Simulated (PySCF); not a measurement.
One group Y is varied and pulled off as a radical: Y-Sn(OCH3)3. Gas-phase values, no solvent. Each species was relaxed from one start; no search for lower structures was made at this level. In the def2 sets, heavy atoms carry core potentials. Strings in code marks are SMILES.

The HOMO from two functionals at the same geometries (PBE0-D3(BJ)/def2-SVP), both in PySCF: PBE-D3(BJ)/def2-SVP and PBE0-D3(BJ)/def2-SVP. 

```json
[
 {"species": "Y = methyl", "PBE-D3(BJ)/def2-SVP (eV)": "-5.75"},
 {"species": "Y = ethyl (`[O](C)[Sn]([CH2]C)([O]C)[O]C`)", "PBE-D3(BJ)/def2-SVP (eV)": "-5.71"},
 {"species": "Y = 2,2,2-trifluoroethyl (`C[O][Sn]([CH2]C(F)(F)F)([O]C)[O]C`)", "PBE-D3(BJ)/def2-SVP (eV)": "-6.02"},
 {"species": "Y = cyclopentyl (`[Sn]([CH]1CCCC1)([O]C)([O]C)[O]C`)", "PBE-D3(BJ)/def2-SVP (eV)": "-5.68"}
]
```

Task: What does PBE0-D3(BJ)/def2-SVP give for each?

Result: 
- Y = methyl: -7.37
- Y = ethyl (`[O](C)[Sn]([CH2]C)([O]C)[O]C`): -7.32
- Y = 2,2,2-trifluoroethyl (`C[O][Sn]([CH2]C(F)(F)F)([O]C)[O]C`): -7.70
- Y = cyclopentyl (`[Sn]([CH]1CCCC1)([O]C)([O]C)[O]C`): -7.29
Over these rows, drawn at random from the members with no instability flagged (it was tested for open shells, ions and some series alone), PBE minus PBE0-D3(BJ): mean +1.63 eV, from +1.61 eV to +1.68 eV.
